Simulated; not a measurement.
Ideal-gas functions of `C[O][Al]([OH])[Br]` at 500 K and 1 bar, from a frequency run at PBE0-D4/def2-TZVP.

Molar mass 154.93 g/mol, point group Cs (symmetry number 1), electronic degeneracy 1, moments of inertia 163.021, 323.491, 483.348 u Å². Harmonic wavenumbers (cm⁻¹, unscaled): 80, 86, 102, 176, 243, 249, 335, 380, 642, 724, 924, 1183, 1192, 1240, 1487, 1495, 1501, 3015, 3082, 3092, 3965.

Use S(trans) = R[1.5 ln M + 2.5 ln T − 1.1517]; rotational temperatures θ = 24.2544 K / I; S(rot) = R[ln(√π/σ · √(T³/θAθBθC)) + 1.5]; for each mode x = 1.438777 ν̃/T, S = R[x/(eˣ − 1) − ln(1 − e⁻ˣ)] and H = RT x/(eˣ − 1); 1 cm⁻¹ = 0.0119627 kJ/mol; R = 8.31446 J/(mol·K).

**Question.** By hand: the entropy, in J/(mol·K).

**Answer.** Translation 182.5. Rotation: θ = 0.1488, 0.075, 0.0502 K, giving 125.9. Vibration, mode by mode: 20.54, 19.95, 18.54, 14.06, 11.46, 11.26, 8.93, 7.97, 4.30, 3.57, 2.27, 1.25, 1.23, 1.10, 0.62, 0.60, 0.60, 0.01, 0.01, 0.01, 0.00, in all 128.3. Electronic 0.0. Sum 436.7 J/(mol·K).

**Question.** By hand: H − E and G − E in kJ/mol, counted from the electronic energy.

**Answer.** Zero-point energy ½ × 25193 × 0.0119627 = 150.7; thermal vibration 30.3; translation, rotation and pV give 4 RT = 16.6. H − E = 197.6 kJ/mol, and G − E = 197.6 − 500 × 436.7/1000 = -20.8 kJ/mol.

Vibration gives 29 % of the entropy, 59.0 J/(mol·K) of it from the modes under 150 cm⁻¹: soft modes count most, and the harmonic formula is weakest for them. The sum counts one conformer and one mirror image; others add a mixing term.

Wall-clock times of runs on this molecule (9 atoms): PBE0-D4/def2-TZVP relaxation, 28 s; PBE0-D4/def2-TZVP vibrational analysis, 1.9 min. They ran on 4 threads of Intel Xeon at 2.6 GHz. The hosts were shared, so the times are rough. The program was a development build.
